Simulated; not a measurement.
Question: All-electron atom: Cm59+ in [Kr] 4d1. Method: Dirac Kohn-Sham, BLYP, spin-unpolarised, spherical densities, finite nucleus; open shells fill j = l - 1/2 first; Fermi nuclear charge, rms radius 5.8153 fm; computed with a radial shooting solver on a logarithmic mesh with Libxc functionals. Some entries of the table are withheld. Estimate them.

orbital  occ.  eigenvalue (eV)  <r^2> (bohr^2)  <r> (bohr)
1s1/2       2        -131789.8       0.0002319     0.01281
2s1/2       2        -27780.27        0.003383     0.05285
2p1/2       2        -26982.78             (1)         (2)
2p3/2       4        -22235.07             (3)         (4)
3s1/2       2        -9512.110         0.02138      0.1362
3p1/2       2        -9153.940         0.01905      0.1274
3p3/2       4        -8011.438         0.02464      0.1457
3d3/2       4        -7460.226             (5)         (6)
3d5/2       6        -7231.279             (7)         (8)
4s1/2       2        -4512.401         0.08435      0.2733
4p1/2       2        -4351.606         0.08174         (9)
4p3/2       4        -3965.926         0.09842        (10)
4d3/2       1        -3723.736         0.09036        (11)
4d5/2       0        -3645.647         0.09479        (12)

Answer: 
(1) 2p1/2 <r^2> (bohr^2): 0.002304
(2) 2p1/2 <r> (bohr): 0.04250
(3) 2p3/2 <r^2> (bohr^2): 0.003457
(4) 2p3/2 <r> (bohr): 0.05325
(5) 3d3/2 <r^2> (bohr^2): 0.01826
(6) 3d3/2 <r> (bohr): 0.1250
(7) 3d5/2 <r^2> (bohr^2): 0.01972
(8) 3d5/2 <r> (bohr): 0.1303
(9) 4p1/2 <r> (bohr): 0.2680
(10) 4p3/2 <r> (bohr): 0.2945
(11) 4d3/2 <r> (bohr): 0.2806
(12) 4d5/2 <r> (bohr): 0.2877

Time and hardware: the run behind this took 0.13 s of wall time on one thread (processor not recorded).
